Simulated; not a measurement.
Reactions of C₂H₅ClF₂Si (`CC(F)[SiH](F)Cl`).

Computed with an electronic-structure code on PBE0-D4/def2-TZVP structures; ΔE is electronic, products minus reactants. CCSD(T)/CBS is the MP2 limit (def2-TZVPP, def2-QZVPP) plus CCSD(T) − MP2 in def2-TZVPP, frozen cores. This one scheme is used for every species, atoms too. DFT in def2-TZVPP. No spin–orbit coupling; open shells (•) take unrestricted orbitals. Spin–orbit coupling would lower the free atoms: a little for C, Cl, F, Si. Elements past krypton have def2 core potentials. For I outer-core shells are correlated without core-valence functions, so the limit isn't a true one: a few kJ/mol of doubt a bond, and 10 to 20 or more in all where bonds break to atoms. One conformer a species, not always the lowest.

```json
{"reaction": "`C[C@H](F)[Si@H](F)Cl` + HI → `F[SiH](Cl)I` + `CCF`", "CCSD(T)/CBS(def2) (kJ/mol)": "?"}
{"reaction": "`C[C@H](F)[Si@H](F)Cl` + `C[SiH2]OC(F)F` → `C[SiH2][SiH](F)Cl` + `CC(F)OC(F)F`", "CCSD(T)/CBS(def2) (kJ/mol)": "118"}
{"reaction": "`C[C@H](F)[Si@H](F)Cl` + `BCB` → `BC[SiH](F)Cl` + `BC(C)F`", "CCSD(T)/CBS(def2) (kJ/mol)": "-18"}
{"reaction": "`C[C@H](F)[Si@H](F)Cl` → `FC(F)(Cl)C[SiH3]`", "CCSD(T)/CBS(def2) (kJ/mol)": "321"}
{"reaction": "`C[C@H](F)[Si@H](F)Cl` + H₂ → `FC[SiH](F)Cl` + CH₄", "CCSD(T)/CBS(def2) (kJ/mol)": "-54"}
{"reaction": "`C[C@H](F)[Si@H](F)Cl` + `N=C=O` → `O=C=N[SiH](F)Cl` + `CCF`", "CCSD(T)/CBS(def2) (kJ/mol)": "-122"}
{"reaction": "`C[C@H](F)[Si@H](F)Cl` → `CC(F)Cl` + `F[SiH]`", "CCSD(T)/CBS(def2) (kJ/mol)": "?"}
{"reaction": "`C[C@H](F)[Si@H](F)Cl` → `FC[SiH](F)Cl` + `[CH2]` (triplet)", "CCSD(T)/CBS(def2) (kJ/mol)": "449"}
{"reaction": "`C[C@H](F)[Si@H](F)Cl` → 2 C• + Cl• + 2 F• + 5 H• + Si•", "CCSD(T)/CBS(def2) (kJ/mol)": "4198"}
{"reaction": "`C[C@H](F)[Si@H](F)Cl` + `CC1CO1` → `CC1(C)CO1` + `FC[SiH](F)Cl`", "CCSD(T)/CBS(def2) (kJ/mol)": "?"}
```

(1) Fill in the missing values. (An estimate is asked.)

Largest T1 diagnostic: 0.018, for `N=C=O`.

## Answers

(1) The program gave: `C[C@H](F)[Si@H](F)Cl` + HI → `F[SiH](Cl)I` + `CCF`: -101.6 kJ/mol; `C[C@H](F)[Si@H](F)Cl` → `CC(F)Cl` + `F[SiH]`: +337.4 kJ/mol; `C[C@H](F)[Si@H](F)Cl` + `CC1CO1` → `CC1(C)CO1` + `FC[SiH](F)Cl`: -6.3 kJ/mol.

Wall-clock times of runs on species here (2 to 13 atoms): PBE0-D4/def2-TZVPP single point (21 runs), 0.05 to 4.4 s each on 2 to 4 threads, plus one NVIDIA H100 GPU for one of the runs; PBE0-D4/def2-TZVP relaxation (21 runs), 0.15 to 82 s each on 2 to 4 threads, plus one NVIDIA H100 GPU for one of the runs; MP2/def2-QZVPP single point (15 runs), 4.2 to 37 s each on 2 to 4 threads, plus one NVIDIA H100 GPU for one of the runs; CCSD(T)/def2-TZVPP single point (21 runs), 0.1 s to 7 min each on 2 to 4 threads, plus one NVIDIA H100 GPU for one of the runs. They ran on various AMD EPYC and Arm Neoverse processors (where recorded). Some hosts and some GPUs were shared, so the times are rough. The program was a development build.
